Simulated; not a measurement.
**Match the barriers**

Saddle point of CH₅ClOSi, singlet (CH₅ClOSi ([CH3][O][SiH2][Cl]) → SiHCl ([SiH][Cl]) + CH₄O ([CH3][OH]) (still joined by a long Si–O bond); bonds formed: O2–H4; bonds broken: Si1–H4; bonds weakened to dative contacts: Si1–O2), PBE0-D4/def2-TZVP structure:

```
9
angstrom
Si -0.9140 1.2992 0.2627
O 0.1125 0.1561 -0.7316
C 0.8795 -0.8968 -0.1491
H 0.4459 1.3652 -0.6591
H -0.8586 0.6282 1.6045
Cl -2.8714 0.9534 -0.3207
H 1.4192 -1.4162 -0.9413
H 1.5920 -0.5049 0.5812
H 0.1951 -1.5842 0.3533
```

Basis: def2-TZVPP, with def2-QZVPP for the basis limit; cores frozen in the correlated methods. Extrapolation: Hartree–Fock as exp(−7.88 √X), correlation as X^−2.97. Four methods, as single points on the PBE0-D4 structures, gave these electronic barriers from the start structure: 271.7, 313.1, 334.5, 415.3 kJ/mol.

(1) The methods were, in alphabetical order, CCSD(T), HF, r2SCAN-D4, SPW92. Which gave which? (A judgement: the text doesn't fix the answer.)

T1 diagnostic: at most 0.014. The restricted Hartree–Fock reference is unstable towards an unrestricted one at one or more of these structures.

## Answers

(1) The calculation gives: SPW92 271.7; r2SCAN-D4 313.1; CCSD(T) 334.5; HF 415.3 kJ/mol. For comparison, CCSD(T) at an estimated basis limit (MP2 extrapolated from triple and quadruple zeta, plus CCSD(T) − MP2 in triple zeta) gives 334.6 kJ/mol.

Losses and insertions of silylenes and their heavier kin drive the gas-phase chemistry of silicon and germanium vapour deposition.

Labels in which every atom is bracketed show which atoms are joined, not bond orders.

For scale, one of the runs: CCSD(T)/def2-TZVPP, 216 basis functions, launched by `dft run in.yaml --threads 4 --pin off --events-out ev --progress --plain --max-ram 9574MiB`. Time: 42 s of wall clock on 4 CPU threads of an Arm Neoverse V2; the host was shared. Peak host memory: 3.1 GiB.
